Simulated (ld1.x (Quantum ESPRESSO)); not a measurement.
Pseudopotential generation for molybdenum (Mo): RRKJ, PBEsol, scalar-relativistic.

* Element: molybdenum (Mo)
* Generator: ld1.x (Quantum ESPRESSO) 7.5
* Type: norm-conserving RRKJ (Kleinman–Bylander form)
* Functional: PBEsol
* Relativity: scalar-relativistic
* Frozen core: [Ar] 3d10
* Valence charge: 14
* Reference configuration: 4s2 4p6 4d5.5 5s0.5 5p0
* Partial waves: 4s (bound): rc 1.35 bohr; 4p (bound): rc 1.60 bohr; 4d (bound): rc 2.40 bohr
* Local potential: all-electron potential smoothed inside 1.70 bohr (lloc = -1)
* Core correction: a·sin(br)/r model core inside 0.80 bohr
* rho0: 0.01

Occupied shells without a wave of their own: 5s. They enter only through the test configuration that unscreens the potential, and ld1.x also counts them in the model core charge.

**Question.** Does the generator finish with these settings?

**Answer.** Yes, a potential is produced.

**Question.** Estimate the cutoffs (Ry, on a coarse ladder) from which the occupation-weighted sum of valence levels, in a spherical-Bessel basis at the reference potential, stays within 10 and 1 mRy of its value at 400 Ry.

**Answer.** 70 Ry and 100 Ry.

**Question.** What does a ghost test show?

**Answer.** No extra level below or beside the all-electron valence levels (s, p, d, f tested).

**Question.** Which valence shell sets the plane-wave cutoff?

**Answer.** 4s: its level needs 90 Ry to come within 1 mRy, against 55 Ry for 4p.

**Question.** Tests: 4s2 4p6 4d5 5s1 5p0; 4s2 4p6 4d5 5s0 5p0; 4s2 4p6 4d4 5s0 5p0; 4s2 4p6 4d6 5s0 5p0; 4s2 4p6 4d3 5s0 5p0; 4s2 4p5 4d5 5s1 5p0; 4s2 4p6 4d5 5s0.5 5p0. Which has the largest error in its energy relative to the reference configuration, and how large is it?

**Answer.** 4s2 4p5 4d5 5s1 5p0, with -253 meV (all-electron minus pseudo) on +43.66 eV.

ld1.x takes every shell without a wave as core, so the model core holds the 5s electrons as well and exchange and correlation see them twice. This cancels in the reference configuration, but the file is broken for other ones, and its errors say nothing about a proper core correction.

The run behind this needed 2.1 s of wall time on one thread (processor not recorded).
